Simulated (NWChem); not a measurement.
```csv
,SMILES,formula,geometry optimised at
A,F[Si](Cl)(Cl)[SeH],SiHSeCl2F,B3LYP/6-31G* (spherical d)
B,FC(F)=C=C(F)F,C3F4,PBE-D3(BJ)/def2-SVP
C,[O+]#[C-]->[Au][SH],CHAuOS,PBE-D3(BJ)/def2-SVP
D,O[Si](N)(C)O,CH7NO2Si,PBE0/def2-SVP
```

**Question.** Rank by dipole moment, lowest first, as NWChem gives it at MPW1K/def2-SVP; def2 core potentials past Kr. Flexible species stand in one conformer each, which need not be the lowest.

**Answer.** B (0.00 D), A (1.42 D), D (1.90 D), C (3.54 D)
